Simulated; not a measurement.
Cn, configuration [Rn] 5f14 6d10 7s2 (a chosen configuration; the ground configuration is not known). Method: scalar-relativistic Kohn-Sham, PBE, spin-polarised, spherical densities, finite nucleus; Fermi nuclear charge, rms radius 6.07 fm (estimated from 0.836 A^(1/3) + 0.57 fm); computed with a radial shooting solver on a logarithmic mesh with Libxc functionals.

Normalised radial functions P(r) = r R(r), r in bohr:

```
   r/bohr * 5f, o 7s, + 6d (the largest magnitude, 1.31, reaches the edge; | marks zero, & curves that meet)
0.0006111                             &o
0.0007114                             &o
0.0008349                             &o
0.0009719                             &o
 0.001141                             &o
 0.001328                             &o
 0.001546                             &o
 0.001814                             &o
 0.002112                             &o
 0.002478                             &o
 0.002885                             &o
 0.003386                             &o
 0.003941                             &o
 0.004588                             &o
 0.005385                             &o
 0.006268                             &o
 0.007356                             &o
 0.008564                             &
  0.01005                             &
   0.0117                             &
  0.01362                            o&
  0.01598                            o*+
  0.01861                           o *+
  0.02184                           o *+
  0.02542                           o *+
  0.02983                           o * +
  0.03473                            o|* +
  0.04043                            o|* +
  0.04744                             o * +
  0.05523                             |o *+
  0.06481                             | o &
  0.07546                             |  o+ *
  0.08855                             | o+    *
   0.1031                             |o+       *
     0.12                             &            *
   0.1408                          +o |              *
   0.1639                        + o  |               *
   0.1924                       +  o  |              *
    0.224                        +  o |           *
   0.2628                          +  |o    *
    0.306                            *+   o
   0.3562                    *        |   +o
    0.418           *                 |   o   +
   0.4866     *                       |o       +
   0.5711  *                       o  |      +
   0.6648  *                    o     | +
   0.7802     *               o   +   |
   0.9083          *        +   o     |
    1.057               &            o|
    1.241            +       *        |    o
    1.445           +           *     |         o
    1.695             +            *  |             o
    1.973               +           * |              o
    2.316                  +         *|              o
    2.696                     +       *            o
    3.139                       +     *         o
    3.683                         +   *      o
    4.288                           + *    o
    5.032                            +*  o
    5.858                            +* o
    6.874                             &o
    8.003                             &
```

5f: eigenvalue -72.549 eV, 1 radial node at r = 0.301 bohr, <r> = 0.709 bohr, 90 % of the charge inside 1.07 bohr. 7s: eigenvalue -9.266 eV, 6 radial nodes at r = 0.0101, 0.0446, 0.116, 0.251, 0.509, 1.10 bohr, <r> = 2.46 bohr, 90 % of the charge inside 3.63 bohr. 6d: eigenvalue -8.090 eV, 3 radial nodes at r = 0.118, 0.302, 0.709 bohr, <r> = 1.75 bohr, 90 % of the charge inside 2.69 bohr.

The run behind this took 0.48 s (wall time) on one thread (processor not recorded).
